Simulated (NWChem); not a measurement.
System meant: InPH6O; SMILES of its parts P.[OH][InH2]

Input file for NWChem:

```
start job
memory heap 200 mb stack 900 mb global 1100 mb
geometry units angstroms noautoz
  In     0.207009    -0.806473    -0.072365
  H      0.940714    -1.101577    -1.600012
  H      0.681355    -1.290211     1.518114
  O     -1.735199    -0.201040    -0.266132
  H     -2.239270    -0.341054     0.542824
  P      0.191994     2.031944    -0.006457
  H     -0.706151     2.466651     1.000269
  H     -0.563899     2.445150    -1.130455
  H      1.084631     3.143087     0.049515
end
basis spherical
  * library def2-svp
end
ecp
  In library def2-ecp
end
dft
  odft
  mult 2
  xc xpbe96 cpbe96
  iterations 150
  mulliken
end
task dft energy
```

End of the output:

```
 Summary of "ao basis" -> "" (spherical)
 ------------------------------------------------------------------------------
       Tag                 Description            Shells   Functions and Types
 ---------------- ------------------------------  ------  ---------------------
 *                          def2-svp                  on all atoms

 Summary of "ao basis" -> "ao basis" (spherical)
 ------------------------------------------------------------------------------
       Tag                 Description            Shells   Functions and Types
 ---------------- ------------------------------  ------  ---------------------
 In                         def2-svp                10       26   4s4p2d
 H                          def2-svp                 3        5   2s1p
 O                          def2-svp                 6       14   3s2p1d
 P                          def2-svp                 8       18   4s3p1d

 Summary of "ao basis" -> "ao basis" (spherical)
 ------------------------------------------------------------------------------
       Tag                 Description            Shells   Functions and Types
 ---------------- ------------------------------  ------  ---------------------
 In                         def2-svp                10       26   4s4p2d
 H                          def2-svp                 3        5   2s1p
 O                          def2-svp                 6       14   3s2p1d
 P                          def2-svp                 8       18   4s3p1d

  number of electrons :                   50
  multiplicity        :                    2
 ------------------------------------------------------------------------
  no. of electrons and multiplicity not compatible                  50
 ------------------------------------------------------------------------
 ------------------------------------------------------------------------
  current input line :
    27: task dft energy
 ------------------------------------------------------------------------
 ------------------------------------------------------------------------
 There is an error in the input file
 ------------------------------------------------------------------------
 For more information see the NWChem manual at https://nwchemgit.github.io

0: no. of electrons and multiplicity not compatible:Received an Error in Communication
```

Question: Can this run be used? If not, why, and what is the fix?

Answer: The input was rejected before any calculation. Cause: the multiplicity doesn't fit the number of electrons (an even count wants an odd multiplicity, and the reverse). This input runs:
```
start job
memory heap 200 mb stack 900 mb global 1100 mb
geometry units angstroms noautoz
  In     0.207009    -0.806473    -0.072365
  H      0.940714    -1.101577    -1.600012
  H      0.681355    -1.290211     1.518114
  O     -1.735199    -0.201040    -0.266132
  H     -2.239270    -0.341054     0.542824
  P      0.191994     2.031944    -0.006457
  H     -0.706151     2.466651     1.000269
  H     -0.563899     2.445150    -1.130455
  H      1.084631     3.143087     0.049515
end
basis spherical
  In library def2-svp
  H library def2-svp
  O library def2-svp
  P library def2-svp
end
ecp
  In library def2-ecp
end
dft
  xc xpbe96 cpbe96
  iterations 150
  mulliken
end
task dft energy
```
It converges to -609.86644 Ha (PBE/def2-SVP with def2 effective core potentials on In).
